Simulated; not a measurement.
# Molecular dynamics of B2Cl2H4

Input file:

```yaml
crystal:
  periodic: [false, false, false]
  atoms:
    - { symbol: B, position_ang: [-0.35459, 1.195043, -0.416314] }
    - { symbol: Cl, position_ang: [-1.195406, -0.089951, 0.850042] }
    - { symbol: B, position_ang: [0.319223, -1.268919, 0.393666] }
    - { symbol: Cl, position_ang: [1.157132, 0.041637, -0.851182] }
    - { symbol: H, position_ang: [-1.025547, 1.179774, -1.389795] }
    - { symbol: H, position_ang: [-0.006874, 2.206022, 0.130353] }
    - { symbol: H, position_ang: [0.941621, -1.352012, 1.394332] }
    - { symbol: H, position_ang: [-0.098378, -2.179014, -0.211277] }
basis:
  gaussian: { orbitals: STO-3G }
hamiltonian:
  xc: pbe0
  dispersion: d4
md:
  timestep: 0.5
  n_steps: 100
  ensemble: nvt_nose_hoover
  temperature: 300.0
  initial_velocities: maxwell_boltzmann
  seed: 296275
  nose_hoover: { tau: 300.0, chain_length: 1 }
  temperature_schedule:
    - { n_steps: 25, end_temperature: 300.0 }
    - { n_steps: 75, end_temperature: 10.0 }
scf:
  lower_state_search: "off"
```

Launched with:

```bash
$ dft run input.yaml --threads 1 --pin off --max-ram 2048MiB --backend cpu --events-out ev --progress --plain --runs-dir out
```

It goes on from the last frame of an earlier run, with new velocities.

Output, in part (step lines, the closing report, with atoms numbered from 0):

```
md step     0: t =     0.00 fs  T =   300.0 K (target 300.0 K)  F+E_penalty+E_count = -26166.09965655 eV  E_kin = 0.232668 eV  conserved = -26165.86698855 eV  (11 SCF iters)
[... lines left out ...]
Total energy: -26166.06584085 eV, -961.5851836548 hartree
Atom 0 at    -0.380148     1.199502    -0.464128 Å, force    -0.567694    -0.600321     0.539286 eV/Å
Atom 1 at    -1.168217    -0.085929     0.844318 Å, force    -0.081655     0.344351     0.363630 eV/Å
Atom 2 at     0.308228    -1.293926     0.374408 Å, force    -0.653586     0.283669     0.071864 eV/Å
Atom 3 at     1.148299     0.047585    -0.824052 Å, force     0.260637    -0.428117    -0.238382 eV/Å
Atom 4 at    -1.194566     1.177729    -1.289033 Å, force     0.231375     0.301802    -0.674747 eV/Å
Atom 5 at     0.006251     2.155237     0.062830 Å, force    -0.017413     0.360915     0.150601 eV/Å
Atom 6 at     0.930076    -1.443056     1.344508 Å, force     0.436100    -0.153818    -0.028889 eV/Å
Atom 7 at    -0.184511    -2.165437    -0.228200 Å, force     0.392236    -0.108481    -0.183362 eV/Å
Dipole moment:     0.050077     0.003224    -0.033333 e Å
```

The steps, from the saved trajectory:

```tsv
time (fs)	T (K)	potential energy less start (eV)	conserved less start (meV/atom)
0.0	300	0.000	0.00
1.5	316	-0.013	-0.03
3.0	286	0.011	-0.03
4.5	205	0.074	0.02
6.0	128	0.133	0.04
7.5	88	0.165	0.03
9.0	74	0.176	0.04
10.5	97	0.158	0.05
12.0	168	0.103	0.02
13.5	251	0.038	-0.01
15.0	302	-0.001	-0.01
16.5	317	-0.013	0.00
18.0	302	-0.001	-0.02
19.5	250	0.039	0.00
21.0	184	0.090	0.03
22.5	147	0.119	0.04
24.0	144	0.121	0.02
25.5	153	0.115	0.02
27.0	171	0.100	0.02
28.5	199	0.078	0.00
30.0	208	0.072	-0.01
31.5	196	0.081	0.02
33.0	200	0.079	0.03
34.5	226	0.058	0.00
36.0	248	0.041	0.00
37.5	263	0.029	0.01
39.0	274	0.020	-0.02
40.5	249	0.040	-0.02
42.0	185	0.090	0.02
43.5	131	0.132	0.04
45.0	117	0.143	0.02
46.5	126	0.136	0.02
48.0	158	0.111	0.04
49.5	230	0.055	0.00
```

All steps were run. The conserved energy stayed within 0.047 meV per atom of its start (net change -0.015 meV per atom), so the integration is sound. The schedule's set-point averaged 107 K over the second half and the system 196 K, so it lags behind the ramp. A run of 0.05 ps of so small a system gives no equilibrium averages. Limits of this set-up: minimal basis.

The same pairs are bonded in the first frame and the last. Pairs count as bonded within 1.25 times the sum of covalent radii (0.12 Å more for H–H).

Last frame:

```xyz
8
Properties=species:S:1:pos:R:3
B -0.380 1.200 -0.464
Cl -1.168 -0.086 0.844
B 0.308 -1.294 0.374
Cl 1.148 0.048 -0.824
H -1.195 1.178 -1.289
H 0.006 2.155 0.063
H 0.930 -1.443 1.345
H -0.184 -2.165 -0.228
```

The run took 57 s on 1 CPU thread of a shared host.
